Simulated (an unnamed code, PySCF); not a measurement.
CH8N2Si3, SMILES N[Si@H]1[SiH2]C(=N1)[SiH3]. Atoms are numbered in the order given.

```xyz
14

N      2.9330     0.7631    -0.0041
Si     1.4958     0.1037     0.6671
N      0.4429    -0.9730    -0.3629
C     -0.7321    -0.4275    -0.3020
Si    -2.2501    -1.2406    -1.1077
Si    -0.5525     1.2660     0.6477
H      3.8331     0.3100     0.1172
H      2.9187     1.3616    -0.8232
H      1.9117    -0.6523     1.8809
H     -2.7929    -0.3194    -2.1523
H     -1.9118    -2.5565    -1.7165
H     -3.3065    -1.4155    -0.0651
H     -1.4294     1.5469     1.8294
H     -0.6722     2.4382    -0.2772
```

The structure is a stationary point at B3LYP-D3(BJ)/def2-SVP. The structure was generated by enumeration; whether it is a known compound was not checked. The values are those of a single conformer.

Two levels are set side by side: PBE-D3(BJ)/def2-SVP (unnamed code) and B3LYP-D3(BJ)/def2-SVP (unnamed code). Each level has its own optimised geometry; the coordinates shown are those of the second. Frequencies come from the Hessian of PySCF at each geometry. Differences are taken from unrounded values.

```
quantity                            B3LYP-D3(BJ)  PBE-D3(BJ)  PBE-D3(BJ) minus B3LYP-D3(BJ)
----------------------------------  ------------  ----------  -----------------------------
mean bond length (Å)                       1.574       1.585                          0.010
bond N1–Si2 (Å)                            1.718       1.727                          0.009
bond Si2–N3 (Å)                            1.825       1.841                          0.016
bond Si2–Si6 (Å)                           2.355       2.357                          0.002
bond N3–C4 (Å)                             1.297       1.305                          0.008
bond C4–Si5 (Å)                            1.901       1.908                          0.007
bond C4–Si6 (Å)                            1.950       1.958                          0.008
bond N1–H7 (Å)                             1.015       1.022                          0.007
bond N1–H8 (Å)                             1.015       1.022                          0.007
bond Si2–H9 (Å)                            1.489       1.503                          0.014
bond Si5–H10 (Å)                           1.495       1.507                          0.013
bond Si5–H11 (Å)                           1.489       1.502                          0.013
bond Si5–H12 (Å)                           1.495       1.507                          0.013
bond Si6–H13 (Å)                           1.498       1.514                          0.016
bond Si6–H14 (Å)                           1.498       1.512                          0.014
highest harmonic wavenumber (cm⁻¹)          3670        3601                            -69
mean harmonic wavenumber (cm⁻¹)             1057        1022                            -34
zero-point energy (kcal/mol)               54.39       52.62                          -1.77
```

Exact exchange shortens and stiffens bonds; PBE has none. Differences between two approximate levels are no errors against the true value.
